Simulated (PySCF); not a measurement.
Homolysis of gallium tribromide, bond by bond

Molecule: gallium tribromide, `[Br][Ga]([Br])[Br]` (Br3Ga). Atom numbers as in the mapped SMILES `[Br:1][Ga:2]([Br:3])[Br:4]`.

Computed at M06-2X/def2-TZVP // PBE0-D3(BJ)/def2-SVP with PySCF (density fitting, grid level 3). Zero-point and thermal terms (298.15 K, 1 bar) come from unscaled PBE0-D3(BJ)/def2-SVP harmonic frequencies, with soft modes damped to free rotors in the entropy.

| bond | r / Å | radicals | BDE(298 K) / eV | BDFE / eV | D₀ / eV | Dₑ / eV |
| --- | --- | --- | --- | --- | --- | --- |
| Br1–Ga2 | 2.263 | Br• + `[Br][Ga][Br]` | 3.65 | 3.20 | 3.64 | 3.67 |

Homolysis to relaxed radicals in the gas phase.

Note: spin-orbit coupling is left out of the energies, which matters for open shells on the heavier atoms; atoms from Ga to Kr are treated without relativity.

Structures, frequencies and single points took 9.7 min of wall time on 1 thread of Arm Neoverse V2 (shared host), launched as `OMP_NUM_THREADS=1 python redox_run.py task.json out`.
